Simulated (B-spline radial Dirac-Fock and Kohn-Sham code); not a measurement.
## Electron-impact ionisation of Te⁺

System: tellurium as Te⁺, 1s2 2s2 2p6 3s2 3p6 3d10 4s2 4p6 4d10 5s2 5p3.

The computed values come from a radial B-spline solver: the relativistic binary-encounter-Bethe (RBEB) model with Dirac-Fock orbital kinetic energies; direct ionisation only. For shells bound by less than 100 eV the term U + B of the denominator is divided by n when n is 3 or more, and by 2 for n = 1, 2 in singly charged ions. Excitation-autoionisation and multiple ionisation are left out; it is a semi-empirical estimate, least reliable for totals near the maximum.

Orbital inputs (open shells are filled statistically over j, and the NIST value is set on the highest orbital of the configuration average):

```csv
subshell,N,B (eV),source of B,U (eV)
1s,2,32007.8,Dirac-Fock −ε,40423.2
2s,2,5012.3,Dirac-Fock −ε,8771.7
2p1/2,2,4683.0,Dirac-Fock −ε,8710.9
2p3/2,4,4407.4,Dirac-Fock −ε,7723.0
3s,2,1046.5,Dirac-Fock −ε,2540.6
3p1/2,2,910.0,Dirac-Fock −ε,2454.2
3p3/2,4,857.2,Dirac-Fock −ε,2238.7
3d3/2,4,619.4,Dirac-Fock −ε,2094.6
3d5/2,6,608.5,Dirac-Fock −ε,2042.3
4s,2,202.6,Dirac-Fock −ε,672.1
4p1/2,2,153.5,Dirac-Fock −ε,603.2
4p3/2,4,143.4,Dirac-Fock −ε,554.2
4d3/2,4,63.19,Dirac-Fock −ε,411.7
4d5/2,6,61.61,Dirac-Fock −ε,399.9
5s,2,28.31,Dirac-Fock −ε,101.4
5p1/2,1,19.55,NIST ionisation energy + computed splitting,72.82
5p3/2,2,18.60,NIST ionisation energy,66.02
```

Q: What cross sections does the model give, and where is the maximum?

A: On this grid the total peaks at 100 eV with 1.73 × 10⁻¹⁶ cm², about 5.4 times the lowest threshold.

```csv
T (eV),total (b),K shell (b),L shell (b),M shell (b),N shell (b),O shell (b)
20,8.59e+06,–,–,–,–,8.59e+06
30,7.47e+07,–,–,–,–,7.47e+07
40,1.21e+08,–,–,–,–,1.21e+08
50,1.44e+08,–,–,–,–,1.44e+08
70,1.63e+08,–,–,–,3.82e+06,1.59e+08
100,1.73e+08,–,–,–,1.65e+07,1.56e+08
150,1.65e+08,–,–,–,2.72e+07,1.38e+08
200,1.53e+08,–,–,–,3.17e+07,1.21e+08
300,1.30e+08,–,–,–,3.36e+07,9.65e+07
500,9.99e+07,–,–,–,3.09e+07,6.90e+07
1000,6.46e+07,–,–,111000,2.31e+07,4.14e+07
2000,3.95e+07,–,–,284000,1.53e+07,2.38e+07
3000,2.90e+07,–,–,330000,1.16e+07,1.71e+07
5000,1.95e+07,–,304,330000,7.98e+06,1.11e+07
10000,1.11e+07,–,2970,268000,4.66e+06,6.21e+06
15000,8.00e+06,–,3880,220000,3.37e+06,4.41e+06
20000,6.33e+06,–,4150,187000,2.68e+06,3.46e+06
30000,4.57e+06,–,4110,146000,1.94e+06,2.48e+06
50000,3.07e+06,9.99,3650,105000,1.31e+06,1.65e+06
100000,1.87e+06,22.4,2820,68300,799000,995000
200000,1.24e+06,27.5,2160,47100,531000,655000
300000,1.03e+06,28.9,1910,39900,442000,543000
1e+06,790000,34.4,1680,32300,342000,414000
```
